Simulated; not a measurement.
Reaction (ligand exchange at the Al–O bond): `[CH3][AlH][O][SiH2]O` + `BO` → `B[O][AlH][CH3]` + `O[SiH2]O`

Isolated molecules relaxed with PBE0-D4/def2-TZVP; ΔE leaves out vibrations. CCSD(T)/CBS is the MP2 limit (def2-TZVPP, def2-QZVPP) plus CCSD(T) − MP2 in def2-TZVPP, frozen cores. This one scheme is used for every species. Functionals use def2-TZVPP. HSE06 is defined as in plane-wave codes. Each species was taken in one conformer, which may not be the lowest.

`[CH3][AlH][O][SiH2]O`:

Z-matrix (Å, degrees):
```
C
Al 1 1.941
H 1 1.094 2 111.3
H 1 1.092 2 112.4 3 121.8
H 1 1.096 2 110.5 3 -118.0
O 2 1.689 1 119.7 3 -136.3
H 2 1.584 1 123.8 3 45.0
Si 6 1.616 2 171.9 1 130.8
O 8 1.643 6 112.7 2 16.4
H 8 1.480 6 110.3 2 -100.0
H 8 1.488 6 107.8 2 138.1
H 9 0.958 8 117.7 6 70.3
```

`BO`:

```xyz
5

B    -0.300    0.291    0.052
O     0.619   -0.616    0.438
H    -0.903    0.851    0.920
H    -0.491    0.511   -1.114
H     1.075   -1.037   -0.295
```

`B[O][AlH][CH3]`:

```xyz
10

B     1.989   -1.359   -0.218
O     1.089   -0.381   -0.284
Al   -0.053    0.862   -0.368
C    -1.783    0.607    0.470
H     2.765   -1.394    0.704
H     2.020   -2.201   -1.079
H     0.404    2.160   -1.144
H    -1.882   -0.378    0.932
H    -2.591    0.722   -0.259
H    -1.957    1.362    1.245
```

`O[SiH2]O`:

Z-matrix (Å, degrees):
```
Si
O 1 1.642
O 1 1.642 2 113.5
H 1 1.481 2 111.5 3 116.9
H 1 1.481 2 103.8 3 -121.2
H 2 0.958 1 117.7 3 -66.0
H 3 0.958 1 117.7 2 -66.0
```

Problem. Is it downhill or uphill in electronic energy at CCSD(T)/CBS, and by how much? (Best estimate.)

Solution. Computed: Uphill: ΔE = +0.24 eV.

Problem. What do these levels give: LDA (SPW92), PBE-D4, revPBE-D4, BLYP-D4, PBE0-D4, HSE06-D4, CAM-B3LYP-D4, ωB97X-V, r2SCAN0, CCSD(T)/def2-SVP, CCSD(T)/def2-TZVPP, HF/CBS(def2)? (Estimate.)

Solution. Computed: LDA (SPW92) 0.19, PBE-D4 0.21, revPBE-D4 0.22, BLYP-D4 0.22, PBE0-D4 0.23, HSE06-D4 0.23, CAM-B3LYP-D4 0.23, ωB97X-V 0.23, r2SCAN0 0.22, CCSD(T)/def2-SVP 0.31, CCSD(T)/def2-TZVPP 0.25, HF/CBS(def2) 0.23 eV.

Largest T1 diagnostic among the species: 0.014.

At CCSD(T), def2-SVP lies +0.07 eV from the extrapolated value and def2-TZVPP +0.01 eV. Leaving LDA and LC-ωPBE aside and taking each functional with its dispersion term where it has one, the values, not all of them listed here, spread over 0.03 eV, from PBE-D4 to BHLYP-D4.

Wall times of runs on species here (5 to 12 atoms): HSE06-D4/def2-TZVPP single point, 0.86 s on 2 threads; PBE-D4/def2-TZVPP single point (4 runs), 0.75 to 3.1 s each on 2 to 4 threads; BHLYP-D4/def2-TZVPP single point (4 runs), 0.66 to 3.5 s each on 2 to 4 threads; B3LYP-D4/def2-TZVPP single point (4 runs), 0.85 to 5.5 s each on 2 to 4 threads; CCSD(T)/def2-QZVPP single point, 37 s on 2 threads; PBE0-D4/def2-TZVP vibrational analysis (4 runs), 13 s to 2.3 min each on 2 to 4 threads. They ran on Arm Neoverse V1 or Arm Neoverse V2 (where recorded). Some hosts were shared with other jobs. The program was a development build.
